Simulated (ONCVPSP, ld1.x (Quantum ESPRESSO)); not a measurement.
## Pseudopotentials across the periodic table

Generated with ld1.x 7.5 (TM, RRKJ, ultrasoft, PAW), atompaw 4.2 or ONCVPSP 4.0.1. The cutoff is in Ry: for ld1.x and atompaw files where the sum of valence levels is converged to 10 mRy in a Bessel basis, for ONCV files where the hardest occupied wave has 1 mHa per electron of residual kinetic energy. The error is the largest all-electron minus pseudo excitation energy over each file’s own four to seven test configurations (ionisations up to +4, promotions, holes and added fractions of an electron), all of which were solved. The labels leave out finer settings (local radius, basis sizes, second energies), which also bear on the numbers. Spin-polarised tests are not counted. The rows are a selection from randomly drawn settings: files with unsolved tests, undetermined cutoffs or missed reference levels are left out.

A true bound ghost makes a file unfit for plane-wave use even where its test errors are small: the radial tests pick states by their node count and pass the ghost by.

| element | potential | cutoff (Ry) | largest error (meV) | bound ghosts |
| --- | --- | --- | --- | --- |
| P | TM, BP86, non-relativistic, rc 1.10/1.45/1.45 (spd), local s, core correction yes, reference 3s2 3p2 | 70 | +146 | none |
| Sc | ONCV, LDA (Perdew-Wang 92), fully relativistic, rc 1.60/1.50/1.60 (spd), local smoothed, core correction yes, reference 3s2 3p6 3d1 4s1.5, qcut 8.1/8.5/10.1, projectors 2/2/2 | 75 | +8.2 | none |
| I | ONCV, LDA (Perdew-Zunger), scalar-relativistic, rc 1.35/1.20/1.10 (spd), local smoothed, core correction no, reference 4s2 4p6 4d10 5s2 5p5, qcut 6.9/11.7/13.8, projectors 2/2/1 | 119 | -13 | none |
| Cs | ONCV, LDA (Perdew-Wang 92), scalar-relativistic, rc 2.00/2.85/2.20 (spd), local smoothed, core correction yes, reference 5s2 5p6, qcut 2.9/5.9/4.5, projectors 2/1/3 | 56 | +7.0 | d |
| Cs | ONCV, PBE, scalar-relativistic, rc 2.80/2.60/2.30 (spd), local smoothed, core correction no, reference 5s2 5p6 6s1, qcut 3.3/6.4/3.7, projectors 2/2/2 | 20 | -166 | none |
| W | ONCV, PBE, scalar-relativistic, rc 1.45/1.75/2.65 (spd), local smoothed, core correction no, reference 5s2 5p6 5d4 6s2, qcut 7.2/9/7, projectors 2/2/2 | 47 | -141 | none |
| Md | ONCV, PW91, scalar-relativistic, rc 2.35/2.20/2.35/1.05 (spdf), local smoothed, core correction yes, reference 5f13 6s2 6p6 7s2, qcut 4.9/5.3/3.7/10.8, projectors 2/1/2/2 | 331 | +93 | s, p, d |

Task: Fill in the row for Sn: ONCV, BLYP, scalar-relativistic, rc 1.80/2.70/1.45 (spd), local smoothed, core correction no, reference 4d10 5s2 5p2, qcut 2.9/2.6/9.2, projectors 1/2/1.

Result: cutoff 71 Ry, largest error -94 meV, bound ghosts: s.

Task: Fill in the row for N: ONCV, PBEsol, scalar-relativistic, rc 1.10/1.25 (sp), local smoothed, core correction no, reference 2s2 2p3, qcut 4.9/5.2, projectors 1/2.

Result: cutoff 293 Ry, largest error +732 meV, bound ghosts: none.

Timing: 9 timed runs behind this took 1.6 to 7.3 s of wall time each (median 3.4 s), on one thread (processor not recorded).
